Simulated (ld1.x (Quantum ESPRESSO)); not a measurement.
# Building the TM potential for europium (Eu) (LDA (PZ), scalar-relativistic).

ld1.x (Quantum ESPRESSO) 7.5 was run on this input:

```
&input
   title='Eu', zed=63., rel=1, dft='PZ', iswitch=3,
   config='[Xe] 4f6 5d1 6s2 6p0',
   nld=4, rlderiv=2.95, eminld=-6.0, emaxld=5.0, deld=0.02
 /
 &inputp
   pseudotype=2, tm=.true., lloc=0,
   nlcc=.false.,
   file_pseudopw='Eu.UPF', file_wfcaegen='ae.wfc', file_wfcncgen='nc.wfc', file_beta='beta', file_chi='chi'
 /
4
5P  2  1   6.00   0.00  2.20  2.20  0.0
5D  3  2   1.00   0.00  2.70  2.70  0.0
4F  4  3   6.00   0.00  0.75  0.75  0.0
5S  1  0   2.00   0.00  0.55  0.55  0.0
 &test
   configts(1)='4f6 5s2 5p6 5d1 6s2 6p0'
 /
```

Command:

```bash
ld1.x < Eu.in > Eu.out
```

Output (shortened: banner, matrices, multipoles, cross overlaps and the repeated all-electron block are left out):

```
[... start of the log left out ...]

      Wfc   5P  rcut= 2.186  Using Troullier-Martins method

      Wfc   5D  rcut= 2.669  Using Troullier-Martins method

      Wfc   4F  rcut= 0.746  Using Troullier-Martins method

       Warning: n=1, l=0 expected 0 nodes, found 1
       Setting wfc to zero for this iteration
       (This warning will only be printed once per wavefunction)

       Warning: n=2, l=0 expected 1 nodes, found 2
       Setting wfc to zero for this iteration
       (This warning will only be printed once per wavefunction)

     ------------------- End of pseudopotential generation -------------------

     Computing logarithmic derivative in   2.93185

       Warning: n=2, l=1 expected 0 nodes, found 1
       Setting wfc to zero for this iteration
       (This warning will only be printed once per wavefunction)

       Warning: n=3, l=2 expected 0 nodes, found 1
       Setting wfc to zero for this iteration
       (This warning will only be printed once per wavefunction)

     [... 2 repeated lines left out ...]
       (This warning will only be printed once per wavefunction)

 %%%%%%%%%%%%%%%%%%%%%%%%%%%%%%%%%%%%%%%%%%%%%%%%%%%%%%%%%%%%%%%%%%%%%%%%%%%%%%
     Error in routine run_pseudo (1):
     Errors in PS-KS equation
 %%%%%%%%%%%%%%%%%%%%%%%%%%%%%%%%%%%%%%%%%%%%%%%%%%%%%%%%%%%%%%%%%%%%%%%%%%%%%%

     stopping ...
```

The run stopped because the pseudo-atom solver did not find the valence states with the expected number of nodes, which is the usual sign of a ghost state.

The run took about 0.71 s on one core of a shared server CPU.
